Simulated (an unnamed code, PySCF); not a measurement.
Ga(OH)3(NH3) (GaH6NO3), SMILES N.[OH][Ga]([OH])[OH] (of its parts, which are bonded in the computed structure), neutral, multiplicity 1. Atoms are numbered in the order given.

```xyz
11

Ga     0.0000     0.0000     0.1255
O      1.2662     1.2738     0.3922
H      1.9925     0.9589     0.9441
O      0.4701    -1.7334     0.3923
H     -0.1658    -2.2049     0.9441
O     -1.7362     0.4597     0.3919
H     -1.8267     1.2458     0.9442
N      0.0000     0.0000    -1.9694
H     -0.9244     0.2678    -2.3122
H      0.2303    -0.9344    -2.3124
H      0.6941     0.6667    -2.3124
```
Charge 0, spin multiplicity 1.

Geometry optimised at B3LYP-D3(BJ)/def2-SVP. The structure was generated by enumeration; whether it is a known compound was not checked. One conformer was computed; it need not be the lowest.

Two levels are set side by side: PBE-D3(BJ)/def2-SVP (unnamed code) and B3LYP-D3(BJ)/def2-SVP (unnamed code). Each level has its own optimised geometry; the coordinates shown are those of the second. Frequencies come from the Hessian of PySCF at each geometry. Differences are taken from unrounded values.

```tsv
quantity	B3LYP-D3(BJ)	PBE-D3(BJ)	PBE-D3(BJ) minus B3LYP-D3(BJ)
mean bond length (Å)	1.350	1.360	0.009
bond Ga1–O2 (Å)	1.816	1.830	0.014
bond Ga1–O4 (Å)	1.816	1.830	0.014
bond Ga1–O6 (Å)	1.816	1.830	0.014
bond Ga1–N8 (Å)	2.095	2.101	0.006
bond O2–H3 (Å)	0.965	0.974	0.009
bond O4–H5 (Å)	0.965	0.974	0.009
bond O6–H7 (Å)	0.965	0.974	0.009
bond N8–H9 (Å)	1.022	1.028	0.007
bond N8–H10 (Å)	1.022	1.028	0.007
bond N8–H11 (Å)	1.022	1.028	0.007
highest harmonic wavenumber (cm⁻¹)	3856	3745	-111
mean harmonic wavenumber (cm⁻¹)	1264	1230	-34
zero-point energy (kcal/mol)	48.77	47.46	-1.30
```

Exact exchange shortens and stiffens bonds; PBE has none. Differences between two approximate levels are no errors against the true value.
